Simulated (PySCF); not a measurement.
C₃H₈AlN, neutral, multiplicity 1.

```xyz
13

Al    -1.5286     0.4806     0.2622
H     -2.1356    -0.5879     1.2902
H     -2.2023     0.5479    -1.1898
C     -0.7677     2.1523     1.0074
H     -1.5744     2.8316     1.3375
H     -0.1676     2.7106     0.2673
H     -0.1277     1.9701     1.8888
C      2.3827    -1.7767    -0.8803
C      1.1614    -1.0755    -0.5245
N      0.1903    -0.5213    -0.2433
H      3.2548    -1.2264    -0.4963
H      2.4609    -1.8576    -1.9750
H      2.3733    -2.7869    -0.4440
```
Charge 0, spin multiplicity 1.

The structure is a stationary point at B3LYP-D3(BJ)/def2-SVP. The structure was generated by enumeration; whether it is a known compound was not checked.

These are PBE/pcSseg-1 in PySCF values and carry that method's errors. Non-relativistic, no solvent.

Computed absolute GIAO shielding of each atom: isotropic value and principal components (ppm):
| atom | σ(iso) | σ11 | σ22 | σ33 | span |
|---|---|---|---|---|---|
| Al1 | 411.0 | 388.2 | 401.5 | 443.3 | 55.0 |
| H2 | 27.1 | 24.2 | 25.9 | 31.2 | 7.0 |
| H3 | 27.1 | 24.2 | 25.9 | 31.2 | 7.0 |
| C4 | 192.6 | 187.6 | 189.2 | 200.9 | 13.3 |
| H5 | 31.9 | 28.2 | 28.3 | 39.2 | 11.0 |
| H6 | 31.8 | 28.0 | 29.4 | 38.0 | 10.0 |
| H7 | 31.8 | 28.0 | 29.4 | 38.0 | 10.0 |
| C8 | 178.1 | 168.9 | 169.0 | 196.3 | 27.4 |
| C9 | 56.4 | -43.9 | -43.4 | 256.5 | 300.4 |
| N10 | 15.2 | -139.1 | -133.9 | 318.5 | 457.6 |
| H11 | 29.0 | 24.4 | 27.2 | 35.4 | 11.0 |
| H12 | 29.0 | 24.5 | 26.9 | 35.5 | 11.1 |
| H13 | 29.0 | 24.4 | 26.9 | 35.6 | 11.1 |
